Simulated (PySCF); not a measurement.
Members of one series of related molecules.

All values: PBE0/pcSseg-1 (PySCF) at GFN2-xTB geometries, gas phase, one conformer each.

Question: Rank by HOMO energy, highest first.
A. `[SiH3][SiH2]C[SiH2]S[SiH3]`
B. `[SiH3][C@@H]1C[SiH2]S[SiH2]1`
C. `N#C[SiH2]S[SiH2]CC[SiH3]`

Answer: B (-7.12 eV), A (-7.31 eV), C (-7.76 eV).

Question: Rank by the lowest Hirshfeld charge on any atom, highest value first.
A. `[SiH3][SiH2]C[SiH2]S[SiH3]`
B. `[SiH2](CC[SiH3])O[SiH3]`
C. `[SiH3][C@@H]1C[SiH2]S[SiH2]1`
D. `N#C[SiH2]S[SiH2]CC[SiH3]`

Answer: D (-0.189 e), C (-0.200 e), A (-0.247 e), B (-0.304 e).

All values together:

```
                      SMILES     formula  μ (D)  HOMO (eV)  LUMO (eV)  lowest IAO charge (e)  highest IAO charge (e)  lowest Hirshfeld charge (e)  highest Hirshfeld charge (e)
  [SiH3][SiH2]C[SiH2]S[SiH3]    CH12SSi4   2.09      -7.31      -0.21             -0.819 (C)             +0.691 (Si)                   -0.247 (C)                   +0.317 (Si)
 [SiH3][SiH2]CC[SiH2]S[SiH3]   C2H14SSi4   1.38      -7.23      -0.37             -0.523 (C)             +0.698 (Si)                   -0.191 (S)                   +0.319 (Si)
[SiH3][C@@H]1C[SiH2]S[SiH2]1   C2H10SSi3   2.43      -7.12      -0.16             -0.640 (C)             +0.700 (Si)                   -0.200 (S)                   +0.324 (Si)
      [SiH3]CCC[SiH2]S[SiH3]   C3H14SSi3   1.64      -7.18      -0.06             -0.532 (C)             +0.682 (Si)                   -0.191 (S)                   +0.315 (Si)
    N#C[SiH2]S[SiH2]CC[SiH3]  C3H11NSSi3   2.74      -7.76      -1.04             -0.527 (C)             +0.703 (Si)                   -0.189 (N)                   +0.365 (Si)
       [SiH3]CC[SiH2]O[SiH3]   C2H12OSi3   0.29      -7.78       0.20             -0.890 (O)             +1.026 (Si)                   -0.304 (O)                   +0.409 (Si)
```

Conformers: `[SiH3:1][SiH2:2][CH2:3][SiH2:4][S:5][SiH3:6]` with Si1–Si2–C3–Si4 -54°, Si2–C3–Si4–S5 -49°, C3–Si4–S5–Si6 -61°; `[SiH3:1][SiH2:2][CH2:3][CH2:4][SiH2:5][S:6][SiH3:7]` with Si1–Si2–C3–C4 -175°, Si2–C3–C4–Si5 -179°, C3–C4–Si5–S6 -170°, C4–Si5–S6–Si7 178°; `[SiH3:1][C@@H:2]1[CH2:3][SiH2:4][S:5][SiH2:6]1` with Si1–C2–C3–Si4 -173°, C2–C3–Si4–S5 33°, C3–Si4–S5–Si6 -8°, Si4–S5–Si6–C2 -13°; `[SiH3:1][CH2:2][CH2:3][CH2:4][SiH2:5][S:6][SiH3:7]` with Si1–C2–C3–C4 60°, C2–C3–C4–Si5 60°, C3–C4–Si5–S6 167°, C4–Si5–S6–Si7 178°; `[N:1]#[C:2][SiH2:3][S:4][SiH2:5][CH2:6][CH2:7][SiH3:8]` with C2–Si3–S4–Si5 -54°, Si3–S4–Si5–C6 -175°, S4–Si5–C6–C7 -59°, Si5–C6–C7–Si8 179°; `[SiH3:1][CH2:2][CH2:3][SiH2:4][O:5][SiH3:6]` with Si1–C2–C3–Si4 180°, C2–C3–Si4–O5 178°, C3–Si4–O5–Si6 -173°.

Run times: 6 timed runs behind this (PBE0/pcSseg-1 NMR shielding; inputs of 16 to 21 atoms) needed 49 s to 1.7 min of wall time each (median 73 s), on one thread of Arm Neoverse N1. The hosts were shared, so the times are rough.
